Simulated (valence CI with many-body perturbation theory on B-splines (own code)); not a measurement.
# Ac56+: electric-dipole lines

Calculated by valence CI with perturbative core correlation (CI+MBPT): five valence electrons over a frozen Dirac-Fock core [Ar] 3d10, a basis of 9 s, 9 p, 8 d, 6 f, 3 g, 1 h functions for each j, with the one-electron correlation potential Σ1 (screened to all orders), the two-electron term Σ2, the three-electron term Σ3, Breit, model QED; selected single and double excitations, second order for the rest (own B-spline code, finite nucleus).

No measured spectrum was set against this ion. As an estimate, large intervals hold to a few tenths of a per cent, small ones and those within an open d or f shell to about a per cent. Among the levels kept, up to 350 cm⁻¹ of a level comes from second order outside the variational space, and about a tenth of that is noise between levels of different J, which matters for small intervals.

Lines 151 to 199 of 199 in falling wavelength, among levels below 712.45 eV, chosen from the strongest by gf and those to the six lowest levels. Wavelengths and rates use the calculated energies. Electric multipoles are in the length gauge, E1 and E2 with the static RPA response of the core. Weak lines are less certain than strong ones. Lines between different terms over intervals too small for the method are left out, as are lines whose strength nearly cancels. The highest levels of a list are the least certain.

Levels are named by their leading jj configuration (3d3/2^4 stands for four electrons in 3d with j = 3/2), which in mixed levels can hold well under half, so a name can repeat and another be missing. Letters in brackets count levels of one name in rising energy.

```tsv
λ vac (nm)	Upper	Lower	A (s⁻¹)	log gf	Branch %
3.205	(4s 4p1/2^2 4p3/2 4d3/2) J=5/2 [a]	(4s^2 4p1/2^2 4d3/2) J=3/2	1.06e+10	-2.01	13.1
3.198	(4s 4p1/2^2 4p3/2 4d3/2) J=3/2 [a]	(4s^2 4p1/2^2 4d3/2) J=3/2	6.35e+10	-1.41	38.1
3.196	(4s 4p1/2^2 4p3/2 4d3/2) J=1/2 [a]	(4s^2 4p1/2^2 4d3/2) J=3/2	2.36e+09	-3.14	3.5
3.194	(4s 4p1/2^2 4p3/2 4d5/2) J=5/2 [a]	(4s^2 4p1/2^2 4d5/2) J=5/2	3.37e+11	-0.51	42.4
3.182	(4s 4p1/2 4p3/2^3) J=3/2 [a]	(4s^2 4p1/2 4p3/2^2) J=5/2	6.68e+10	-1.39	3.7
3.180	(4s 4p1/2^2 4p3/2^2) J=5/2	(4s^2 4p1/2^2 4p3/2) J=3/2	5.16e+11	-0.33	92.5
3.138	(4s 4p1/2^2 4p3/2 4d5/2) J=7/2 [a]	(4s^2 4p1/2^2 4d5/2) J=5/2	9.51e+10	-0.95	12.2
3.131	(4s 4p1/2^2 4p3/2 4d5/2) J=3/2 [a]	(4s^2 4p1/2^2 4d5/2) J=5/2	2.12e+11	-0.90	33.5
3.126	(4s 4p1/2 4p3/2^3) J=3/2 [a]	(4s^2 4p1/2 4p3/2^2) J=3/2	1.68e+12	-0.01	94.1
3.099	(4s^2 4p1/2 4d3/2^2) J=5/2	(4s^2 4p1/2^2 4d5/2) J=5/2	2.59e+07	-4.65	0.0
3.091	(4s 4p1/2 4p3/2^3) J=5/2	(4s^2 4p1/2 4p3/2^2) J=5/2	1.77e+12	0.18	96.3
3.069	(4s 4p1/2^2 4p3/2 4d5/2) J=7/2 [b]	(4s^2 4p1/2^2 4d5/2) J=5/2	1.50e+12	0.23	73.4
3.057	(4s 4p1/2^2 4p3/2 4d3/2) J=3/2 [b]	(4s^2 4p1/2^2 4d3/2) J=3/2	1.14e+12	-0.19	90.0
3.054	(4s 4p1/2 4p3/2^3) J=1/2	(4s^2 4p1/2 4p3/2^2) J=1/2	1.75e+12	-0.31	42.4
3.044	(4s 4p1/2 4p3/2^3) J=3/2 [b]	(4s^2 4p1/2 4p3/2^2) J=1/2	9.02e+11	-0.30	22.3
3.039	(4s 4p1/2 4p3/2^3) J=5/2	(4s^2 4p1/2 4p3/2^2) J=3/2	3.60e+10	-1.52	2.0
3.025	(4s 4p1/2^2 4p3/2^2) J=1/2	(4s^2 4p1/2^2 4p3/2) J=3/2	1.18e+12	-0.49	95.5
3.011	(4s 4p1/2^2 4p3/2^2) J=3/2	(4s^2 4p1/2^2 4p3/2) J=3/2	2.24e+12	0.09	96.2
2.999	(4s 4p1/2^2 4p3/2 4d5/2) J=3/2 [b]	(4s^2 4p1/2^2 4d5/2) J=5/2	1.41e+12	-0.12	66.4
2.996	(4s 4p1/2^2 4p3/2 4d3/2) J=5/2 [b]	(4s^2 4p1/2^2 4d3/2) J=3/2	2.58e+12	0.32	96.2
2.996	(4s 4p1/2^2 4p3/2 4d3/2) J=1/2 [b]	(4s^2 4p1/2^2 4d3/2) J=3/2	1.99e+12	-0.27	93.8
2.978	(4s 4p1/2 4p3/2^3) J=3/2 [b]	(4s^2 4p1/2 4p3/2^2) J=5/2	3.10e+12	0.22	76.5
2.977	(4s 4p1/2^2 4p3/2 4d5/2) J=5/2 [b]	(4s^2 4p1/2^2 4d5/2) J=5/2	1.23e+12	-0.01	50.8
2.938	(4s 4p1/2 4p3/2^3) J=1/2	(4s^2 4p1/2 4p3/2^2) J=3/2	2.32e+12	-0.22	56.2
2.929	(4s 4p1/2 4p3/2^3) J=3/2 [b]	(4s^2 4p1/2 4p3/2^2) J=3/2	1.11e+10	-2.24	0.3
2.890	(4s^2 4p1/2 4d3/2^2) J=3/2	(4s^2 4p1/2^2 4d5/2) J=5/2	8.78e+09	-2.36	0.1
2.749	(4s 4p1/2^2 4p3/2 4d5/2) J=5/2 [a]	(4s^2 4p1/2^2 4d3/2) J=3/2	1.28e+09	-3.06	0.2
2.711	(4s^2 4p1/2 4p3/2 4d3/2) J=5/2 [a]	(4s^2 4p1/2^2 4p3/2) J=3/2	5.04e+09	-2.48	20.1
2.705	(4s^2 4p1/2 4p3/2 4d3/2) J=3/2 [a]	(4s^2 4p1/2^2 4p3/2) J=3/2	2.22e+11	-1.01	83.7
2.704	(4s^2 4p1/2 4p3/2 4d3/2) J=1/2 [a]	(4s^2 4p1/2^2 4p3/2) J=3/2	2.97e+09	-3.19	11.5
2.702	(4s 4p1/2^2 4p3/2 4d5/2) J=3/2 [a]	(4s^2 4p1/2^2 4d3/2) J=3/2	9.62e+09	-2.38	1.5
2.679	(4s^2 4p1/2 4d3/2^2) J=5/2	(4s^2 4p1/2^2 4d3/2) J=3/2	2.03e+12	0.12	97.2
2.622	(4s 4p1/2^2 4p3/2 4d5/2) J=1/2	(4s^2 4p1/2^2 4d3/2) J=3/2	7.61e+09	-2.80	1.0
2.603	(4s 4p1/2^2 4p3/2 4d5/2) J=3/2 [b]	(4s^2 4p1/2^2 4d3/2) J=3/2	2.20e+09	-3.05	0.1
2.587	(4s 4p1/2^2 4p3/2 4d5/2) J=5/2 [b]	(4s^2 4p1/2^2 4d3/2) J=3/2	5.57e+09	-2.47	0.2
2.562	(4s^2 4p1/2 4p3/2 4d3/2) J=5/2 [b]	(4s^2 4p1/2^2 4p3/2) J=3/2	5.34e+12	0.50	99.9
2.551	(4s^2 4p1/2 4d3/2^2) J=1/2	(4s^2 4p1/2^2 4d3/2) J=3/2	4.81e+12	-0.03	98.5
2.549	(4s^2 4p1/2 4p3/2 4d3/2) J=3/2 [b]	(4s^2 4p1/2^2 4p3/2) J=3/2	7.32e+12	0.45	99.9
2.543	(4s^2 4p1/2 4p3/2 4d3/2) J=1/2 [b]	(4s^2 4p1/2^2 4p3/2) J=3/2	5.90e+12	0.06	99.5
2.521	(4s^2 4p1/2 4d3/2^2) J=3/2	(4s^2 4p1/2^2 4d3/2) J=3/2	9.17e+12	0.54	99.3
2.388	(4s^2 4p1/2 4p3/2 4d5/2) J=3/2 [a]	(4s^2 4p1/2^2 4p3/2) J=3/2	5.80e+08	-3.70	0.1
2.376	(4s^2 4p1/2 4p3/2 4d5/2) J=5/2 [a]	(4s^2 4p1/2^2 4p3/2) J=3/2	3.13e+10	-1.80	7.8
2.316	(4s^2 4p1/2 4p3/2 4d5/2) J=5/2 [b]	(4s^2 4p1/2^2 4p3/2) J=3/2	2.92e+10	-1.85	1.9
2.296	(4s^2 4p1/2 4p3/2 4d5/2) J=3/2 [b]	(4s^2 4p1/2^2 4p3/2) J=3/2	3.73e+10	-1.93	4.8
2.288	(4s^2 4p1/2 4p3/2 4d5/2) J=1/2	(4s^2 4p1/2^2 4p3/2) J=3/2	2.43e+10	-2.42	2.5
1.918	(4s 4p1/2 4p3/2^3) J=3/2 [a]	(4s^2 4p1/2^2 4p3/2) J=3/2	7.81e+08	-3.76	0.0
1.884	(4s 4p1/2 4p3/2^3) J=5/2	(4s^2 4p1/2^2 4p3/2) J=3/2	3.56e+09	-2.94	0.2
1.845	(4s 4p1/2 4p3/2^3) J=1/2	(4s^2 4p1/2^2 4p3/2) J=3/2	3.59e+09	-3.44	0.1
1.842	(4s 4p1/2 4p3/2^3) J=3/2 [b]	(4s^2 4p1/2^2 4p3/2) J=3/2	1.23e+09	-3.60	0.0
```

Time and hardware: the run behind this took 3.7 min (wall time) on one thread of Arm Neoverse V1. The host was shared, so the time is rough.
